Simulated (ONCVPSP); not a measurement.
Cutoff test, Ti (Z = 22), ONCV

ONCVPSP 4.0.1 input, shortened (lines: element, Z, core and valence counts, functional; n l f; lmax; l rc ep ncon nbas qcut; lloc lpopt rc5 dvloc0; l nproj debl; icmod fcfact rcfact), PW91, scalar-relativistic:

```
  Ti 22.00    3    5  -109134      upf
    1    0    2.00
    2    0    2.00
    2    1    6.00
    3    0    2.00
    3    1    6.00
    3    2    2.00
    4    0    1.50
    4    1    0.50
    2
    0    1.95    0.00    5    9    5.40
    1    2.00    0.00    4    8    6.30
    2    1.95    0.00    5    9    7.60
    2    5    1.95    0.00
    0    3    1.30
    1    2    2.40
    2    0    0.90
    3    2.75    1.65
```

For each optimised wave give the share of its norm inside rc, the residual kinetic energy above qcut (Ha) and the cutoffs (Ha) for errors of 10, 1, 0.1 and 0.01 mHa per electron.

| wave | norm inside rc | residual KE | 10 mHa | 1 mHa | 0.1 mHa | 0.01 mHa |
| --- | --- | --- | --- | --- | --- | --- |
| 3s | 0.980 | 4.3e-05 | 5.6 | 7.3 | 11.4 | 50.8 |
| 4s | 0.086 | 5.8e-05 | 4.2 | 6.2 | 13.2 | 40.9 |
| s projector 3 | 0.179 | 3.7e-04 | 5.3 | 11.6 | 17.9 | 43.5 |
| 3p | 0.962 | 1.5e-05 | 12.5 | 15.5 | 17.9 | 22.0 |
| 4p | 0.034 | 3.4e-06 | 8.3 | 12.6 | 15.9 | 18.8 |
| 3d | 0.733 | 6.7e-05 | 20.6 | 24.7 | 28.1 | 70.0 |

The occupied waves need 25 Ha and 28 Ha for 1 and 0.1 mHa. 1 of 4 tests not solved or not reliable.

The ONCVPSP run behind this took 4 s on one thread (processor not recorded).
